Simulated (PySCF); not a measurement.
Computed with PySCF 2.14.0, delta-SCF UKS SCAN, pcX-2 on the ionised atom, pcseg-1 elsewhere, spin-free X2C. Geometries: GFN2-xTB; isolated species, one conformer each. Kα1 is taken as the energy difference of the 1s-hole and 2p3/2-hole states at the ground state's geometry. Spin–orbit coupling isn't in the SCF: each 2p doublet comes from a relaxed spin-free hole plus a matrix of the shell (mean-field spin–orbit coupling and the ground-state 2p splitting), with 2p3/2 averaged over its two sublevels.

| site | Si 2p3/2 (eV) |
| --- | --- |
| silicon in `[SiH3]C=C=S` | 107.05 |
| silicon in `COC[SiH2]C=O` | 106.81 |
| silicon in `C1CO[SiH2]OC1` | 107.53 |
| silicon in `O=C[SiH2]CCO` | 106.41 |

Problem. What are the Si 1s binding energies, and the Kα1 emission energies that follow?

Solution. 
| site | bonded to | 1s (eV) | 2p3/2 (eV) | Kα1 = 1s − 2p3/2 (eV) |
| --- | --- | --- | --- | --- |
| silicon in `O=C[SiH2]CCO` | 2 C and 2 H | 1846.12 | 106.41 | 1739.71 |
| silicon in `COC[SiH2]C=O` | 2 C and 2 H | 1846.48 | 106.81 | 1739.67 |
| silicon in `[SiH3]C=C=S` | C and 3 H | 1846.79 | 107.05 | 1739.74 |
| silicon in `C1CO[SiH2]OC1` | 2 O and 2 H | 1847.50 | 107.53 | 1739.97 |

Ranges: 1s 1.38 eV, 2p3/2 1.12 eV, Kα1 0.30 eV. A straight-line fit of 1s on 2p3/2 has slope 1.24.

Run times: 4 timed runs behind this (inputs of 8 to 14 atoms) took 31 s to 4.4 min of wall time each, on one thread of Arm Neoverse N1 (where recorded). Some hosts were shared with other jobs.
